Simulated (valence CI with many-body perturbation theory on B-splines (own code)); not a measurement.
## E1 line list for Ac⁶⁺

Calculated by valence CI with perturbative core correlation (CI+MBPT): five valence electrons over a frozen Dirac-Fock core [Xe] 4f14 5d10, radial functions for each j: 11 s, 11 p, 10 d, 8 f, 5 g, 2 h, with the one-electron correlation potential Σ1, the two-electron term Σ2, the three-electron term Σ3, Breit, model QED; selected CI, second order for the rest, scaled by the run's own slope (own B-spline code, finite nucleus).

Against measured spectra of neutral and singly charged lanthanides and actinides this method errs by a few hundred cm⁻¹ within a configuration and by up to about 5,000 between configurations. No measured levels were compared; by estimate levels hold to about 250 cm⁻¹ or 0.2 % of their energy and the worst to 1 %, as in measured heavy ions of charge 2 to 7; those with d or f electrons hold less well. Among the levels kept, up to 2300 cm⁻¹ of a level comes from second order outside the variational space, and about a tenth of that is noise between levels of different J, which matters for small intervals.

Lines 351 to 400 of 529 in falling wavelength, among levels below 49.001 eV, chosen from the strongest by gf and those to the six lowest levels. Wavelengths and rates use the calculated energies, so an error of 400 cm⁻¹ moves a line at 500.4 Å by 0.2 % and its rate by three times that or more. Electric multipoles are in the length gauge, E1 and E2 with the static RPA response of the core. Weak lines are less certain than strong ones. Lines between different terms over intervals too small for the method are left out, as are lines whose strength nearly cancels. Where a level lies close to another of its J and parity, the split of strength between their lines is uncertain. The highest levels of a list are the least certain.

Levels are named by their leading jj configuration (3d3/2^4 stands for four electrons in 3d with j = 3/2), which in mixed levels can hold well under half, so a name can repeat and another be missing. Letters in brackets count levels of one name in rising energy.

| λ vac (Å) | Upper | Lower | A (s⁻¹) | S (a.u.) |
| --- | --- | --- | --- | --- |
| 500.4 | (5f5/2 6s^2 6p1/2 6d3/2) J=7/2 [b] | (5f5/2 6s^2 6p1/2 6p3/2) J=5/2 [a] | 3.40e+08 | 1.68e-01 |
| 497.0 | (5f5/2 6s^2 6p1/2 6d3/2) J=7/2 [b] | (5f5/2 6s^2 6p1/2 6p3/2) J=7/2 [a] | 8.06e+08 | 3.91e-01 |
| 496.7 | (6s^2 6p1/2 6p3/2 6d5/2) J=3/2 [b] | (6s^2 6p1/2 6p3/2^2) J=5/2 | 8.04e+07 | 1.94e-02 |
| 496.5 | (6s^2 6p3/2^2 6d3/2) J=3/2 [b] | (6s^2 6p3/2^3) J=3/2 | 3.71e+09 | 8.96e-01 |
| 495.4 | (5f5/2 6s^2 6p1/2 6d3/2) J=5/2 [b] | (5f5/2 6s^2 6p1/2 6p3/2) J=5/2 [a] | 7.74e+08 | 2.79e-01 |
| 495.3 | (6s^2 6p3/2^2 6d3/2) J=3/2 [b] | (5f5/2 6s^2 6p1/2^2) J=5/2 | 2.11e+08 | 5.06e-02 |
| 495.0 | (5f5/2 6s^2 6p1/2 6d5/2) J=7/2 | (5f5/2 6s^2 6p1/2 6p3/2) J=5/2 [a] | 3.61e+09 | 1.73e+00 |
| 494.6 | (6s^2 6p1/2^2 6d5/2) J=5/2 | (6s^2 6p1/2^2 6p3/2) J=3/2 | 1.09e+10 | 3.89e+00 |
| 494.4 | (6s^2 6p1/2 6p3/2 6d3/2) J=5/2 [b] | (6s^2 6p1/2 6p3/2^2) J=3/2 | 3.32e+09 | 1.19e+00 |
| 493.0 | (5f5/2 6s^2 6p1/2 6d5/2) J=5/2 | (5f5/2 6s^2 6p1/2 6p3/2) J=5/2 [a] | 5.85e+09 | 2.08e+00 |
| 491.7 | (5f5/2 6s^2 6p1/2 6d5/2) J=7/2 | (5f5/2 6s^2 6p1/2 6p3/2) J=7/2 [a] | 5.68e+09 | 2.66e+00 |
| 490.4 | (6s 6p1/2^2 6p3/2 6d5/2) J=3/2 | (6s^2 6p1/2^2 6d3/2) J=3/2 | 1.78e+09 | 4.14e-01 |
| 489.8 | (6s 6p1/2^2 6p3/2 6d5/2) J=5/2 | (6s 6p1/2^2 6p3/2^2) J=5/2 | 5.80e+09 | 2.02e+00 |
| 489.3 | (6s^2 6p3/2^2 6d5/2) J=5/2 [a] | (6s^2 6p3/2^3) J=3/2 | 1.04e+09 | 3.62e-01 |
| 487.1 | (5f7/2 6s 6p1/2^2 6p3/2) J=7/2 [b] | (5f7/2 6s^2 6p1/2^2) J=7/2 | 2.97e+09 | 1.35e+00 |
| 486.9 | (5f7/2 6s^2 6p1/2 6d3/2) J=9/2 [c] | (5f5/2 6s^2 6p1/2 6p3/2) J=7/2 [a] | 1.08e+09 | 6.14e-01 |
| 486.6 | (5f7/2 6s 6p1/2^2 6p3/2) J=3/2 | (6s^2 6p3/2^3) J=3/2 | 3.54e+08 | 8.05e-02 |
| 486.1 | (6s^2 6p1/2 6p3/2 6d5/2) J=7/2 [b] | (6s^2 6p1/2 6p3/2^2) J=5/2 | 1.84e+10 | 8.37e+00 |
| 485.5 | (5f7/2 6s 6p1/2^2 6p3/2) J=3/2 | (5f5/2 6s^2 6p1/2^2) J=5/2 | 1.28e+09 | 2.90e-01 |
| 484.1 | (6s^2 6p1/2 6p3/2 6d3/2) J=3/2 [b] | (6s^2 6p1/2 6p3/2^2) J=3/2 | 3.07e+08 | 6.88e-02 |
| 483.8 | (6s^2 6p1/2 6p3/2 6d5/2) J=5/2 [b] | (6s^2 6p1/2 6p3/2^2) J=5/2 | 3.61e+08 | 1.21e-01 |
| 483.6 | (5f5/2 6s 6p1/2^2 6p3/2) J=7/2 [b] | (5f5/2 6s^2 6p1/2^2) J=5/2 | 2.84e+09 | 1.27e+00 |
| 482.9 | (5f7/2 6s 6p1/2^2 6p3/2) J=9/2 [b] | (5f7/2 6s^2 6p1/2^2) J=7/2 | 3.41e+09 | 1.90e+00 |
| 481.3 | (6s 6p1/2^2 6p3/2 6d3/2) J=3/2 [b] | (6s 6p1/2^2 6p3/2^2) J=5/2 | 8.28e+08 | 1.82e-01 |
| 479.9 | (5f5/2 6s 6p1/2^2 6p3/2) J=5/2 [b] | (6s^2 6p3/2^3) J=3/2 | 2.31e+09 | 7.56e-01 |
| 478.8 | (5f5/2 6s 6p1/2^2 6p3/2) J=5/2 [b] | (5f5/2 6s^2 6p1/2^2) J=5/2 | 1.81e+09 | 5.89e-01 |
| 477.1 | (6s^2 6p1/2 6p3/2 6d5/2) J=3/2 [b] | (6s^2 6p1/2 6p3/2^2) J=3/2 | 8.25e+09 | 1.77e+00 |
| 476.6 | (6s^2 6p3/2^2 6d5/2) J=5/2 [b] | (5f7/2 6s^2 6p1/2^2) J=7/2 | 7.10e+08 | 2.27e-01 |
| 473.3 | (6s^2 6p3/2^2 6d3/2) J=3/2 [c] | (6s^2 6p3/2^3) J=3/2 | 1.25e+10 | 2.62e+00 |
| 472.8 | (6s^2 6p1/2 6p3/2 6d5/2) J=3/2 [c] | (6s^2 6p1/2 6p3/2^2) J=5/2 | 2.54e+09 | 5.30e-01 |
| 472.7 | (6s 6p1/2^2 6p3/2^2) J=1/2 | (6s^2 6p1/2^2 6p3/2) J=3/2 | 1.53e+09 | 1.60e-01 |
| 472.2 | (6s^2 6p3/2^2 6d3/2) J=3/2 [c] | (5f5/2 6s^2 6p1/2^2) J=5/2 | 5.68e+08 | 1.18e-01 |
| 472.0 | (6s 6p1/2^2 6p3/2 6d3/2) J=3/2 [b] | (6s^2 6p1/2^2 6d3/2) J=3/2 | 7.80e+08 | 1.62e-01 |
| 471.9 | (5f7/2 6s 6p1/2^2 6p3/2) J=5/2 [b] | (5f7/2 6s^2 6p1/2^2) J=7/2 | 4.34e+09 | 1.35e+00 |
| 470.5 | (5f7/2 6s 6p1/2^2 6p3/2) J=7/2 [b] | (5f5/2 6s^2 6p1/2^2) J=5/2 | 5.05e+07 | 2.08e-02 |
| 470.5 | (6s 6p1/2^2 6p3/2^2) J=3/2 | (6s^2 6p1/2^2 6p3/2) J=3/2 | 6.54e+09 | 1.35e+00 |
| 470.2 | (6s 6p1/2 6p3/2^3) J=3/2 | (6s^2 6p1/2 6p3/2^2) J=1/2 | 6.32e+09 | 1.30e+00 |
| 466.4 | (6s^2 6p1/2 6p3/2 6d5/2) J=1/2 | (6s^2 6p1/2 6p3/2^2) J=3/2 | 5.01e+09 | 5.02e-01 |
| 465.4 | (6s^2 6p1/2 6p3/2 6d5/2) J=5/2 [c] | (6s^2 6p1/2 6p3/2^2) J=5/2 | 1.71e+10 | 5.11e+00 |
| 465.3 | (6s 6p1/2 6p3/2^3) J=1/2 | (6s^2 6p1/2 6p3/2^2) J=1/2 | 1.57e+10 | 1.56e+00 |
| 465.2 | (6s^2 6p1/2 6p3/2 6d5/2) J=5/2 [b] | (6s^2 6p1/2 6p3/2^2) J=3/2 | 1.98e+10 | 5.89e+00 |
| 465.1 | (5f5/2 6s 6p1/2^2 6p3/2) J=3/2 [b] | (6s^2 6p3/2^3) J=3/2 | 3.18e+09 | 6.32e-01 |
| 464.1 | (5f5/2 6s 6p1/2^2 6p3/2) J=3/2 [b] | (5f5/2 6s^2 6p1/2^2) J=5/2 | 3.30e+09 | 6.52e-01 |
| 461.7 | (6s^2 6p3/2^2 6d5/2) J=5/2 [b] | (6s^2 6p3/2^3) J=3/2 | 3.20e+10 | 9.32e+00 |
| 457.3 | (5f7/2 6s 6p1/2^2 6p3/2) J=5/2 [b] | (6s^2 6p3/2^3) J=3/2 | 4.67e+09 | 1.32e+00 |
| 456.5 | (6s^2 6p1/2 6p3/2 7s) J=3/2 [a] | (6s^2 6p1/2 6p3/2^2) J=1/2 | 1.94e+08 | 3.64e-02 |
| 456.3 | (5f7/2 6s 6p1/2^2 6p3/2) J=5/2 [b] | (5f5/2 6s^2 6p1/2^2) J=5/2 | 4.43e+08 | 1.25e-01 |
| 455.0 | (6s^2 6p1/2 6p3/2 6d5/2) J=3/2 [c] | (6s^2 6p1/2 6p3/2^2) J=3/2 | 7.21e+09 | 1.34e+00 |
| 448.2 | (6s^2 6p1/2 6p3/2 6d5/2) J=5/2 [c] | (6s^2 6p1/2 6p3/2^2) J=3/2 | 9.78e+09 | 2.61e+00 |
| 443.9 | (6s 6p1/2 6p3/2^3) J=3/2 | (6s^2 6p1/2 6p3/2^2) J=5/2 | 1.20e+10 | 2.08e+00 |

Run time: the calculation behind this took 15 min on one thread of Intel Xeon at 2.3 GHz. The host was shared with other jobs.
